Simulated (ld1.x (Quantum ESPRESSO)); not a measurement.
## actinium (Ac): excitation energies, all-electron against PAW

ld1.x (Quantum ESPRESSO) 7.5 input, shortened:

```
&input
   title='Ac', zed=89., rel=1, dft='PBE', iswitch=3,
   config='[Rn] 5f-2 6d1 7s2 7p0'
 /
 &inputp
   pseudotype=3, lpaw=.true., tm=.true., lloc=-2, rcloc=2.20,
   nlcc=.true., new_core_ps=.true.,
   which_augfun='BESSEL', rmatch_augfun=2.10
 /
8
6S  1  0   2.00   0.00  2.25  2.80  0.0
7S  2  0   2.00   0.00  2.25  2.80  0.0
6P  2  1   6.00   0.00  2.85  3.30  0.0
7P  3  1   0.00   0.00  2.85  3.30  0.0
6D  3  2   1.00   0.00  2.20  2.85  0.0
6D  3  2   0.00   0.20  2.20  2.85  0.0
5F  4  3  -2.00  -0.10  2.05  2.35  0.0
5F  4  3  -2.00   0.35  2.05  2.35  0.0
 &test
   configts(1)='6s2 6p6 6d1 7s2 7p0'
 /
```

Energies are relative to the spin-unpolarised reference configuration 6s2 6p6 6d1 7s2 7p0; without spin polarisation the order of configurations can differ from experiment.

```tsv
valence configuration	charge	ΔE all-electron (eV)	error AE − PS (meV)
6s2 6p6 6d1 7s1 7p0	+1	6.259	+8.6
6s2 6p6 6d1 7s0 7p0	+2	17.509	+35
6s2 6p6 6d0 7s0 7p0	+3	34.590	+60
6s2 6p6 6d2 7s1 7p0	0	1.745	+7.9
6s2 6p5 6d1 7s2 7p0	+1	24.316	+13
6s2 6p6 6d0 7s2 7p0	+1	5.123	+5.5
6s2 6p6 6d1 7s1.5 7p0	+0.5	2.538	+1.3
```

Levels in the configuration 6s2 6p6 6d0 7s2 7p0:

| level | all-electron (eV) | pseudo (eV) |
| --- | --- | --- |
| 6s | -47.667 | -47.701 |
| 6p | -27.022 | -27.033 |
| 7s | -9.270 | -9.283 |

Timing: the run behind this took 3.3 s of wall time on one thread (processor not recorded).
